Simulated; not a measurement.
A set of 12 reactions (isomerisation), with CCSD(T)/CBS values in kJ/mol:

| reaction | ΔE |
| --- | --- |
| `CB/C=C/[SiH3]` → `CC1([SiH3])BC1` | 82.1 |
| `C/C=C/N` → `NC1CC1` | 43.9 |
| `O[SiH](O)[SiH](Cl)Cl` → `O[Si@@H](Cl)[Si@@H](O)Cl` | 0.4 |
| `[BH]1O[CH2][AlH]1` → `C[B]1[O][AlH]1` | -177.9 |
| `CC(O)(F)C=O` → `CC1(F)OCO1` | 59.4 |
| `NC1=CC1` → `C#CNC` | -22.2 |
| `[CH3][GeH]([CH3])[C]#N` → `C[CH]([GeH3])C#N` | 82.6 |
| `C[SiH]1[AlH][Se]1` → `[SeH][SiH]1[CH2][AlH]1` | 202.6 |
| `C[SiH](S)CF` → `C[SiH](F)CS` | -139.6 |
| `C=NBCCl` → `CC(=N)BCl` | -30.6 |
| `NC([SiH3])[SiH2]O` → `OC([SiH3])N[SiH3]` | 109.2 |
| `C[AsH]B1CC1` → `[AsH2]CB1CC1` | 2.5 |

Calculated with an electronic-structure code (gas phase, PBE0-D4/def2-TZVP geometries, no zero-point term in ΔE). CCSD(T)/CBS adds triple-zeta CCSD(T) − MP2 to the extrapolated MP2 energy (def2 sets, frozen cores). Double bonds are as drawn, so ΔE can hold a change between cis and trans. Functionals use def2-TZVPP. B3LYP here is the variant with VWN-RPA as its local correlation; programs differ in this. For As, Ge, Se outer-core shells are correlated without core-valence functions, which leaves a few kJ/mol of doubt a bond. Scalar relativity is left out up to krypton. Each species was taken in one conformer, which may not be the lowest. Close contacts that the SMILES don't draw, and that count in the energies: Al···O 2.47 Å in `[BH]1O[CH2][AlH]1`.

Q: Give the mean, mean absolute and largest difference (level minus CCSD(T)/CBS, kJ/mol) for: PBE-D4, PBE0-D4, B2PLYP, PBE, r2SCAN, B3LYP, HF/def2-TZVPP, MP2/def2-TZVPP, SCS-MP2/def2-TZVPP, CCSD/def2-TZVPP, CCSD(T)/def2-TZVPP, HF/def2-QZVPP, MP2/def2-QZVPP, HF/CBS(def2). (An estimate is asked.)

A: The calculation gave: 
```json
{"level": "PBE-D4", "mean": "0.8", "mean absolute": "8.7", "largest": "22.8"}
{"level": "PBE0-D4", "mean": "-0.9", "mean absolute": "8.6", "largest": "23.7"}
{"level": "B2PLYP", "mean": "1.2", "mean absolute": "3.7", "largest": "6.9"}
{"level": "PBE", "mean": "1.2", "mean absolute": "8.5", "largest": "22.3"}
{"level": "r2SCAN", "mean": "-0.1", "mean absolute": "5.9", "largest": "16.8"}
{"level": "B3LYP", "mean": "2.7", "mean absolute": "6.8", "largest": "15.4"}
{"level": "HF/def2-TZVPP", "mean": "1.2", "mean absolute": "8.6", "largest": "24.1"}
{"level": "MP2/def2-TZVPP", "mean": "-2.0", "mean absolute": "4.5", "largest": "-10.7"}
{"level": "SCS-MP2/def2-TZVPP", "mean": "-1.2", "mean absolute": "2.1", "largest": "5.2"}
{"level": "CCSD/def2-TZVPP", "mean": "-0.8", "mean absolute": "2.7", "largest": "-5.0"}
{"level": "CCSD(T)/def2-TZVPP", "mean": "-0.6", "mean absolute": "2.2", "largest": "4.1"}
{"level": "HF/def2-QZVPP", "mean": "0.8", "mean absolute": "8.0", "largest": "24.0"}
{"level": "MP2/def2-QZVPP", "mean": "-1.8", "mean absolute": "4.6", "largest": "-11.9"}
{"level": "HF/CBS(def2)", "mean": "0.8", "mean absolute": "7.9", "largest": "24.0"}
```

The largest T1 diagnostic in the set is 0.016, for `[BH]1O[CH2][AlH]1` (customary mark 0.02).

CCSD(T)/CBS is a level of theory with its own doubt, and the functionals carry their triple-zeta basis error, so these figures describe this set and don't rank the functionals.

Wall times of runs on species here (8 to 14 atoms): PBE-D4/def2-TZVPP single point (24 runs), 1.4 to 4.3 s each on 2 to 4 threads, plus one NVIDIA H100 GPU for 4 of the runs; PBE0-D4/def2-TZVPP single point (24 runs), 1.4 to 6.5 s each on 2 to 4 threads, plus one NVIDIA H100 GPU for 4 of the runs; MP2/def2-QZVPP single point (24 runs), 3.1 to 55 s each on 2 to 4 threads, plus one NVIDIA H100 GPU for 4 of the runs; PBE0-D4/def2-TZVP relaxation (24 runs), 9.5 s to 2.4 min each on 2 to 4 threads, plus one NVIDIA H100 GPU for 4 of the runs; PBE0-D4/def2-TZVP vibrational analysis (10 runs), 62 s to 3.5 min each on 2 to 4 threads; CCSD(T)/def2-TZVPP single point (24 runs), 4.1 s to 18 min each on 2 to 4 threads, plus one NVIDIA H100 GPU for 4 of the runs. They ran on various AMD EPYC, Arm Neoverse and Intel Xeon processors (where recorded). Some hosts and some GPUs were shared, and the program was a development build.
